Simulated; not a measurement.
Exchange energies: the exact (Fock) value of the Kohn-Sham orbitals and density-functional approximations, in hartree. Species: Lu+ [Xe] 4f14 6s2; U74+ [Ar]; Cd [Kr] 4d10 5s2. Calculated with a radial shooting solver on a logarithmic mesh with Libxc functionals: non-relativistic Kohn-Sham, PBE, spin-polarised, spherical densities, point nucleus. Every spin shell is full or empty, so the densities are truly spherical. Functionals are evaluated on that one density, not self-consistently.

functional       Lu+      U74+        Cd
exact       -282.260  -203.290  -148.776
LDA          -271.51   -190.48   -141.50
PBEsol       -277.56   -197.76   -145.41
revPBE       -282.20   -203.25   -148.41
RPBE         -282.31   -203.41   -148.49
PW91         -283.06   -203.50   -148.83
PW86         -281.99   -203.87   -148.59
WC           -281.05   -201.19   -147.53
SOGGA        -277.54   -197.68   -145.40
B86b         -282.96   -203.72   -148.84
EV93         -281.59   -204.44   -148.43
SCAN         -282.97   -203.86   -149.08
TASK         -277.17   -197.95   -145.43
MVS          -282.86   -203.01   -148.91

Timing: 3 timed runs behind this needed 0.12 to 0.31 s of wall time each, on one thread (processor not recorded).
